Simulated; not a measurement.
Consider the ligand exchange at a B–C bond: `BCCOC` + `NC(=O)S` → `BNC(=O)S` + `CCOC`.

Calculated with an electronic-structure code (gas phase, PBE0-D4/def2-TZVP geometries, no zero-point term in ΔE). CBS: MP2 limit from def2 TZ/QZ plus the TZ coupled-cluster correction, frozen cores. Functionals use def2-TZVPP. One conformer a species, not always the lowest.

```json
{"level": "PBE0-D4", "ΔE (kJ/mol)": "-122.9", "difference from CCSD(T)/CBS": "3.9"}
{"level": "B2PLYP", "ΔE (kJ/mol)": "-129.4", "difference from CCSD(T)/CBS": "-2.6"}
{"level": "revPBE", "ΔE (kJ/mol)": "-122.2", "difference from CCSD(T)/CBS": "4.6"}
{"level": "BLYP", "ΔE (kJ/mol)": "-128.1", "difference from CCSD(T)/CBS": "-1.3"}
{"level": "PBE0", "ΔE (kJ/mol)": "-122.6", "difference from CCSD(T)/CBS": "4.2"}
{"level": "MP2/def2-SVP", "ΔE (kJ/mol)": "-146.6", "difference from CCSD(T)/CBS": "-19.8"}
{"level": "HF/def2-TZVPP", "ΔE (kJ/mol)": "-125.5", "difference from CCSD(T)/CBS": "1.3"}
{"level": "SCS-MP2/def2-QZVPP", "ΔE (kJ/mol)": "-128.8", "difference from CCSD(T)/CBS": "-2.0"}
{"level": "HF/CBS(def2)", "ΔE (kJ/mol)": "-124.9", "difference from CCSD(T)/CBS": "1.9"}
{"level": "MP2/CBS(def2)", "ΔE (kJ/mol)": "-127.3", "difference from CCSD(T)/CBS": "-0.5"}
{"level": "CCSD(T)/CBS", "ΔE (kJ/mol)": "-126.8", "difference from CCSD(T)/CBS": "0"}
```

Largest T1 diagnostic among the species: 0.016.

Leaving LDA and LC-ωPBE aside and taking each functional with its dispersion term where it has one, the values spread over 6.5 kJ/mol, from B2PLYP to PBE0-D4. In def2-TZVPP, CCSD(T) changes the Hartree–Fock value by −4.8 kJ/mol (the triples alone add −2.0 kJ/mol) and MP2 changes it by −5.3 kJ/mol.

CCSD(T)/CBS has its own doubt, a few kJ/mol and more with outer-core shells, so smaller differences from it don't rank the levels.

Wall-clock times of runs on species here (7 to 14 atoms): LC-wPBE/def2-TZVPP single point (3 runs), 1.8 to 2.3 s each; PBE0-D4/def2-TZVPP single point (4 runs), 2.1 to 4.3 s each; CCSD(T)/def2-SVP single point (4 runs), 1.6 to 9.5 s each; PBE0-D4/def2-TZVP relaxation (4 runs), 18 to 31 s each; CCSD(T)/def2-TZVPP single point (4 runs), 36 s to 2.8 min each; PBE0-D4/def2-TZVP vibrational analysis (4 runs), 62 s to 5.2 min each. They ran on 2 to 4 threads of various Arm Neoverse and Intel Xeon processors (where recorded). Some hosts were shared with other jobs. The program was a development build.
